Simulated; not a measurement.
Results of a calculation; reference values are marked as such.
Ac LIV, configuration [Kr]. Level of theory: non-relativistic Kohn-Sham, LDA (Slater exchange, Perdew-Wang correlation), spin-unpolarised, spherical densities, point nucleus; relativity is left out, which matters for an element this heavy (a radial shooting solver on a logarithmic mesh with Libxc functionals).

Normalised radial functions P(r) = r R(r), r in bohr:

r	4s
0.0008095	0.1207
0.0009127	0.1349
0.001029	0.1505
0.00116	0.1676
0.001308	0.1864
0.001463	0.2056
0.00165	0.2278
0.00186	0.2518
0.002097	0.2777
0.002365	0.3053
0.002666	0.3344
0.003006	0.3649
0.003389	0.3964
0.003821	0.4283
0.004309	0.4599
0.004858	0.4902
0.005477	0.5182
0.006176	0.5422
0.006963	0.5606
0.007851	0.5712
0.008852	0.5716
0.009901	0.5603
0.01116	0.5330
0.01259	0.4872
0.01419	0.4203
0.016	0.3301
0.01804	0.2155
0.02034	0.0770
0.02293	-0.0828
0.02586	-0.2584
0.02916	-0.4407
0.03287	-0.6168
0.03706	-0.7701
0.04179	-0.8807
0.04712	-0.9274
0.05312	-0.8900
0.0599	-0.7535
0.067	-0.5320
0.07554	-0.2024
0.08517	0.1958
0.09603	0.6157
0.1083	0.9925
0.1221	1.2522
0.1376	1.3250
0.1552	1.1626
0.175	0.7564
0.1973	0.1490
0.2224	-0.5657
0.2508	-1.2584
0.2828	-1.7953
0.3188	-2.0764
0.3595	-2.0660
0.4053	-1.8043
0.4533	-1.4202
0.5111	-0.9717
0.5763	-0.5814
0.6498	-0.3011
0.7326	-0.1332
0.826	-0.0495
0.9314	-0.0152
1.05	-0.0037

4s: eigenvalue -3287.0 eV, 3 radial nodes at r = 0.0216, 0.0804, 0.202 bohr, <r> = 0.339 bohr, 90 % of the charge inside 0.476 bohr.

The calculation behind this took 0.1 s of wall time on one thread (processor not recorded).
